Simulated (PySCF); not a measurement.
How strong are the bonds of bromotrimethylsilane?

Parent: bromotrimethylsilane, `C[Si](C)(C)Br` (C3H9BrSi). Numbering: `[CH3:1][Si:2]([CH3:3])([CH3:4])[Br:5]`

Level of theory: M06-2X/def2-TZVP single points in PySCF, grid level 3; every species was optimised with PBE0-D3(BJ)/def2-SVP. Zero-point and thermal terms (298.15 K, 1 bar) come from unscaled GFN2-xTB harmonic frequencies, with soft modes damped to free rotors in the entropy. These were taken at the GFN2-xTB minima.

```csv
bond,r / Å,radicals,BDE(298 K) / eV,BDFE / eV,D₀ / eV,Dₑ / eV
C1–Si2,1.871,CH3• + C[Si](C)Br,3.91,3.39,3.86,4.08
C1–H,1.103,[CH2][Si](C)(C)Br + H•,4.34,3.92,4.26,4.65
Si2–Br5,2.255,C[Si](C)C + Br•,4.38,3.96,4.36,4.41
```

Homolysis to relaxed radicals in the gas phase; the table need not hold every single bond outside rings.

Weakest of these: C1–Si2 (3.91 eV); highest value: Si2–Br5 (4.38 eV).

Caveats: spin-orbit coupling is left out of the energies, which matters for open shells on the heavier atoms; atoms from Ga to Kr are treated without relativity; the order of C1–H and Si2–Br5 is undecided: the gaps lie inside the method's error (some 10 kJ/mol, one structure a species).

Hardware: 1 thread of Arm Neoverse V1, shared with other jobs. Command: `OMP_NUM_THREADS=1 python redox_run.py task.json out`. Structures, frequencies and single points: 7.4 min.
